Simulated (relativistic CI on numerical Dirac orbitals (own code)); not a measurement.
# Calculated levels, Mt LXXIII

Method of calculation: Dirac-Coulomb-Breit CI, separate exchange-only KLI orbitals for each configuration, a model potential for QED, unscaled Slater integrals (own radial code, finite nucleus).

Configuration list (outside the closed core [Ar] 3d10): 4s2 4p6 4d, 4s2 4p6 4f, 4s2 4p5 4d2, 4s2 4p5 4d 4f, 4s 4p6 4d2, 4s 4p6 4d 4f, 4s2 4p6 5s, 4s2 4p6 5p, 4s2 4p5 4d 5s, 4s2 4p6 5d, 4s2 4p6 5f, 4s2 4p6 5g, 4p6 4d2 4f, 4s2 4p5 4d 5p, 4s 4p6 4f 5s, 4s2 4p5 4d 5d, 4s2 4p6 6s, 4p6 4d3, 4p5 4d4, 4p5 4d3 4f, 4p6 4d 4f2, 4p6 4f3, 4p5 4d2 4f2, 4p5 4d 4f3, 4p6 4f2 5s, 4s 4p6 4f2, 4s 4p5 4f3, 4s 4p6 4f 5p, 4s 4p5 4f2 5p, 4p6 4f2 5p. Double excitations out of closed p, d and f shells are left out; levels of such configurations are missing from the list, as are those of other unlisted configurations, and high levels can miss mixing partners. These lack a partner that the ground configuration has and come out too high: 4s2 4p5 4d 5s, 4s2 4p5 4d 5p, 4s2 4p5 4d 5d, 4s2 4p6 5d, 4s2 4p6 5f.

The lowest level is 4s2 4p6 4d 2D_3/2, with 100 % of that term; Hund's rules for 4s2 4p6 4d give 2D with J = 3/2, in agreement.

| No. | Configuration | Term | J | E (10³ cm⁻¹) | % | Landé g |
| --- | --- | --- | --- | --- | --- | --- |
| 1 | 4s2 4p6 4d | 2D | 3/2 | 0.0 | 100 | 0.786 |
| 2 | 4s2 4p6 4d | 2D | 5/2 | 1155.0 | 100 | 1.188 |
| 3 | 4p5 4d2(3F) | 4D° | 3/2 | 2323.8 | 34 | 0.938 |
| 4 | 4p5 4d2(3F) | 4D° | 1/2 | 2359.6 | 76 | 0.185 |
| 5 | 4p5 4d2(3F) | 4F° | 5/2 | 2378.8 | 32 | 0.995 |
| 6 | 4p5 4d2(3F) | 2G° | 7/2 | 2389.4 | 35 | 1.014 |
| 7 | 4p5 4d2(1S) | 2P° | 3/2 | 2519.4 | 37 | 1.307 |
| 8 | 4p5 4d2(3F) | 4D° | 5/2 | 3434.0 | 47 | 1.262 |
| 9 | 4p5 4d2(3F) | 4G° | 9/2 | 3474.3 | 69 | 1.162 |
| 10 | 4p5 4d2(3F) | 4F° | 7/2 | 3491.4 | 42 | 1.234 |
| 11 | 4p5 4d2(3F) | 4D° | 3/2 | 3522.7 | 47 | 1.096 |
| 12 | 4p5 4d2(3P) | 4P° | 5/2 | 3526.8 | 37 | 1.196 |
| 13 | 4p5 4d2(1G) | 2H° | 11/2 | 3538.1 | 76 | 1.122 |
| 14 | 4p5 4d2(3F) | 2G° | 7/2 | 3547.0 | 45 | 1.067 |
| 15 | 4p5 4d2(3P) | 2S° | 1/2 | 3580.1 | 36 | 1.617 |
| 16 | 4p5 4d2(1G) | 2G° | 7/2 | 3616.9 | 34 | 1.115 |
| 17 | 4p5 4d2(3P) | 4D° | 5/2 | 3620.6 | 47 | 1.233 |
| 18 | 4p5 4d2(3P) | 4S° | 3/2 | 3643.3 | 38 | 1.466 |
| 19 | 4p5 4d2(1G) | 2G° | 9/2 | 3651.1 | 66 | 1.086 |
| 20 | 4p5 4d2(1G) | 2F° | 5/2 | 3692.6 | 47 | 0.880 |
| 21 | 4p5 4d2(3F) | 2D° | 3/2 | 3835.2 | 47 | 0.866 |
| 22 | 4p5 4d2(3P) | 2P° | 1/2 | 3903.6 | 74 | 0.622 |
| 23 | 4s2 4p6 4f | 2F° | 5/2 | 4136.1 | 59 | 0.865 |
| 24 | 4s2 4p6 4f | 2F° | 7/2 | 4282.4 | 91 | 1.144 |
| 25 | 4p5 4d2(3F) | 4G° | 11/2 | 4622.4 | 76 | 1.217 |
| 26 | 4p5 4d2(1D) | 2D° | 5/2 | 4666.8 | 53 | 1.204 |
| 27 | 4p5 4d2(3F) | 4F° | 9/2 | 4691.1 | 52 | 1.202 |
| 28 | 4p5 4d2(1D) | 2F° | 7/2 | 4729.0 | 49 | 1.234 |
| 29 | 4p5 4d2(1D) | 2P° | 1/2 | 4750.5 | 60 | 1.089 |
| 30 | 4p5 4d2(1S) | 2P° | 3/2 | 4888.2 | 55 | 1.281 |
| 31 | 4p5 4d2(3F) | 2F° | 7/2 | 4908.0 | 45 | 1.159 |
| 32 | 4p5 4d2(3P) | 2P° | 3/2 | 5029.0 | 57 | 1.267 |
| 33 | 4p5 4d2(3F) | 2D° | 5/2 | 5057.8 | 58 | 1.161 |
| 34 | 4s2 4p5 4d 4f | 4G | 5/2 | 6108.7 | 83 | 0.623 |
| 35 | 4s2 4p5 4d 4f | 2I | 11/2 | 6207.0 | 47 | 0.961 |
| 36 | 4s2 4p5 4d 4f | 4H | 7/2 | 6221.0 | 35 | 0.871 |
| 37 | 4s2 4p5 4d 4f | 4F | 3/2 | 6247.2 | 33 | 0.861 |
| 38 | 4s2 4p5 4d 4f | 4D | 1/2 | 6252.0 | 62 | 0.319 |
| 39 | 4s2 4p5 4d 4f | 4H | 9/2 | 6262.2 | 31 | 0.913 |
| 40 | 4s2 4p5 4d 4f | 2D | 5/2 | 6266.8 | 29 | 1.014 |
| 41 | 4s2 4p5 4d 4f | 2F | 7/2 | 6293.3 | 32 | 1.017 |
| 42 | 4s2 4p5 4d 4f | 4F | 3/2 | 6338.5 | 68 | 0.584 |
| 43 | 4s2 4p5 4d 4f | 4F | 5/2 | 6347.5 | 31 | 0.898 |
| 44 | 4s2 4p5 4d 4f | 2H | 9/2 | 6387.4 | 39 | 0.988 |
| 45 | 4s2 4p5 4d 4f | 4G | 7/2 | 6405.3 | 30 | 0.950 |
| 46 | 4s2 4p5 4d 4f | 4P | 1/2 | 6425.1 | 44 | 1.771 |
| 47 | 4s2 4p5 4d 4f | 2D | 5/2 | 6475.4 | 35 | 1.110 |
| 48 | 4s2 4p5 4d 4f | 2P | 3/2 | 6489.6 | 29 | 1.224 |
| 49 | 4s2 4p5 4d 4f | 4D | 7/2 | 6594.4 | 28 | 1.157 |
| 50 | 4s2 4p5 4d 4f | 2H | 11/2 | 6625.2 | 38 | 1.135 |
| 51 | 4s2 4p5 4d 4f | 4F | 9/2 | 6643.4 | 39 | 1.191 |
| 52 | 4s2 4p5 4d 4f | 4I | 13/2 | 6671.3 | 47 | 1.098 |
| 53 | 4s2 4p5 4d 4f | 4D | 7/2 | 6678.8 | 30 | 1.165 |
| 54 | 4s2 4p5 4d 4f | 2F | 5/2 | 6679.0 | 39 | 1.056 |
| 55 | 4s2 4p5 4d 4f | 2G | 9/2 | 6699.5 | 37 | 1.070 |
| 56 | 4s2 4p5 4d 4f | 2F | 5/2 | 6735.8 | 50 | 0.970 |
| 57 | 4s2 4p5 4d 4f | 4G | 9/2 | 6740.4 | 31 | 1.077 |
| 58 | 4s2 4p5 4d 4f | 2G | 7/2 | 6752.9 | 41 | 1.040 |
| 59 | 4s2 4p5 4d 4f | 2D | 3/2 | 6753.0 | 27 | 1.235 |
| 60 | 4s2 4p5 4d 4f | 4H | 11/2 | 6774.9 | 36 | 1.066 |
| 61 | 4s2 4p5 4d 4f | 2G | 7/2 | 6777.7 | 29 | 1.097 |
| 62 | 4s2 4p5 4d 4f | 2D | 3/2 | 6787.2 | 45 | 1.039 |
| 63 | 4s2 4p5 4d 4f | 4P | 5/2 | 6805.6 | 36 | 1.314 |
| 64 | 4s2 4p5 4d 4f | 2P | 1/2 | 6814.2 | 47 | 1.129 |
| 65 | 4s2 4p5 4d 4f | 4F | 5/2 | 7387.7 | 31 | 1.150 |
| 66 | 4s2 4p5 4d 4f | 4F | 7/2 | 7401.2 | 38 | 1.118 |
| 67 | 4s2 4p5 4d 4f | 4P | 3/2 | 7405.0 | 40 | 1.461 |
| 68 | 4s2 4p5 4d 4f | 4H | 11/2 | 7418.8 | 42 | 1.098 |
| 69 | 4s2 4p5 4d 4f | 4G | 9/2 | 7438.2 | 41 | 1.145 |
| 70 | 4s2 4p5 4d 4f | 2F | 5/2 | 7454.5 | 36 | 1.057 |

Energies count from the lowest computed level; ° marks odd parity. Percentages are summed over parent terms; the parents shown are those of the largest component, closed shells are left out there.

The mean weight of the leading LS term, summed over parents, in these 70 levels is 47 %, and that of the leading jj configuration (from the same eigenvectors) 97 %, so jj coupling describes them better and the LS labels are nominal.

At this charge energies of transitions that change n are usually good to better than 1 %, and those within a shell (Δn = 0) to a few per cent.

LS names give the leading component of a level, which can be under half, so a name can repeat, a term be missing and a line seem to break the LS rules.

Run time: the calculation behind this took 16 s (wall time) on one thread of Arm Neoverse V2. The host was shared, so the time is rough.
